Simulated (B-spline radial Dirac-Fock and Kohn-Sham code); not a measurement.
Run log: No³⁺

ΔSCF core binding energies without Breit or QED terms, calculated with an atomic code on a B-spline grid. Keys: rel is the Hamiltonian (dirac, or spin-free x2c and nr, where L3 and M5 stand for the whole 2p and 3d shells), method is hf or an exchange,correlation pair (spin-unpolarised, also for the hole states), nuc the nuclear model, radius_factor scales its radius, rmax is the box in bohr, h the logarithmic mesh step, order the B-spline order, points the quadrature points per cell, c_factor scales the speed of light, and damp, ndamp, maxit and tol steer the iteration. The run stops when the commutator error falls below 10·tol·max(1, Z/10), or the numerical noise floor, and the energy has settled to about 1e-8 Ha; the virial ratio is −V/T.

Input (task.json):

```json
{"items": [{"Z": 102, "q": 3, "cfg": [[1, 0, 2], [2, 0, 2], [2, 1, 6], [3, 0, 2], [3, 1, 6], [3, 2, 10], [4, 0, 2], [4, 1, 6], [4, 2, 10], [4, 3, 14], [5, 0, 2], [5, 1, 6], [5, 2, 10], [5, 3, 13], [6, 0, 2], [6, 1, 6]], "A": 259, "rrms": 5.8989, "do": "settings", "holes": ["K", "L3", "M5"],
  "settings": [{"rel": "dirac", "method": "hf", "nuc": "fermi", "radius_factor": 1.0, "rmax": 45.0, "h": 0.3, "order": 8, "points": 10, "c_factor": 1.0, "maxit": 55, "damp": 0.5, "ndamp": 3, "tol": 1e-14}]}]}
```

Command: `python xray2_run.py task.json out`

Ground-state iterations:

```
iter   energy (Ha)        error
   1   -36732.33537531  5.55e+00
   2   -36737.75393673  3.27e-01
   3   -36739.17976481  1.35e-01
   4   -36739.24378335  5.48e-02
   5   -36739.25261261  1.53e-02
   6   -36739.25348759  1.53e-03
   7   -36739.25350366  2.07e-04
   8   -36739.25350448  2.93e-05
   9   -36739.25350449  1.54e-05
  10   -36739.25350450  1.48e-06
  11   -36739.25350450  1.74e-07
  12   -36739.25350450  1.36e-08
```

The ground state converged in 12 iterations, with total energy -36739.25350 Ha, virial ratio 1.76628 and highest orbital energy -43.94 eV. ΔSCF binding energies: K (1s) 150303.6 eV, L3 (2p3/2) 21971.5 eV, M5 (3d5/2) 4792.2 eV.

One setting is outside the advised range (tolerance below the noise), but here it does no visible harm: the result matches the run with default settings.
